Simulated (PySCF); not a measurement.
Isomers of C4H6N2O, one GFN2-xTB conformer each. Single-point energies are computed at PBE0/pcSseg-1 (PySCF, gas phase, no added dispersion term), electronic only.

| SMILES | GFN2-xTB relative energy (kJ/mol) |
| --- | --- |
| Cc1nnc(C)o1 | 0.0 |
| CCc1ncno1 | 74.7 |
| [H]/N=C(\C=C)C(N)=O | 160.3 |
| [H]/N=C/C=C/NC=O | 146.5 |
| COc1cnc[nH]1 | 8.4 |
| CCc1nnco1 | 30.6 |

Conformers: `[CH3:1][CH2:2][c:3]1[n:4][cH:5][n:6][o:7]1` with C1–C2–C3–N4 -93°; `[H]/[N:4]=[C:3](\[CH:2]=[CH2:1])[C:5]([NH2:6])=[O:7]` with C1–C2–C3–N4 -2°, C2–C3–C5–N6 -179°; `[H]/[N:1]=[CH:2]/[CH:3]=[CH:4]/[NH:5][CH:6]=[O:7]` with N1–C2–C3–C4 180°, C3–C4–N5–C6 180°, C4–N5–C6–O7 0°; `[CH3:1][O:2][c:3]1[cH:4][n:5][cH:6][nH:7]1` with C1–O2–C3–C4 0°; `[CH3:1][CH2:2][c:3]1[n:4][n:5][cH:6][o:7]1` with C1–C2–C3–N4 93°.

Problem. What does PBE0/pcSseg-1 give for the same structures?

Solution. 
```tsv
SMILES	PBE0/pcSseg-1 E (Eh)	PBE0/pcSseg-1 (kJ/mol)	GFN2-xTB (kJ/mol)	point group
Cc1nnc(C)o1	-340.32217	0.0	0.0	C2v
[H]/N=C(\C=C)C(N)=O	-340.32037	4.7	160.3	–
COc1cnc[nH]1	-340.31535	17.9	8.4	Cs
[H]/N=C/C=C/NC=O	-340.31426	20.8	146.5	Cs
CCc1nnco1	-340.30857	35.7	30.6	C1
CCc1ncno1	-340.30056	56.7	74.7	C1
```

Both levels put the same isomer lowest; measured from each level's own lowest isomer, the values differ by up to 155.6 kJ/mol ([H]/N=C(\C=C)C(N)=O: 160.3 against 4.7). As drawn, the lowest has an N–N linkage, which the highest lacks; the highest has an N–O linkage, which the lowest lacks. Neighbours about 10 kJ/mol apart or less (Cc1nnc(C)o1 and [H]/N=C(\C=C)C(N)=O; COc1cnc[nH]1 and [H]/N=C/C=C/NC=O) can change places with a better method, another conformer or zero-point energy.

Problem. Which frontier levels, dipoles and rotational constants go with these structures?

Solution. 
| SMILES | HOMO (eV, PBE0/pcSseg-1) | LUMO (eV) | dipole (D) | A, B, C (MHz) |
| --- | --- | --- | --- | --- |
| Cc1nnc(C)o1 | -7.59 | -0.14 | 3.64 | 7351, 2168, 1710 |
| [H]/N=C(\C=C)C(N)=O | -7.37 | -2.16 | 2.68 | 5254, 2027, 1463 |
| COc1cnc[nH]1 | -6.05 | 1.09 | 3.21 | 7829, 2082, 1662 |
| [H]/N=C/C=C/NC=O | -6.89 | -1.35 | 1.64 | 13718, 1004, 935.7 |
| CCc1nnco1 | -7.90 | -0.37 | 3.56 | 7176, 2025, 1789 |
| CCc1ncno1 | -8.29 | -0.65 | 2.09 | 7167, 2025, 1790 |

Problem. As an exercise, what shares would exp(−E/RT) give at 2000 K from these electronic energies alone (no entropy, no degeneracies)?

Solution. RT = 16.629 kJ/mol: Cc1nnc(C)o1 39.5 %, [H]/N=C(\C=C)C(N)=O 29.7 %, COc1cnc[nH]1 13.5 %, [H]/N=C/C=C/NC=O 11.3 %, CCc1nnco1 4.6 %, CCc1ncno1 1.3 %.

Time and hardware: 6 timed runs behind this (PBE0/pcSseg-1 NMR shielding; inputs of 13 atoms) took 16 to 53 s of wall time each (median 28 s), on one thread of various Arm Neoverse and Intel Xeon processors (where recorded). Some hosts were shared with other jobs.
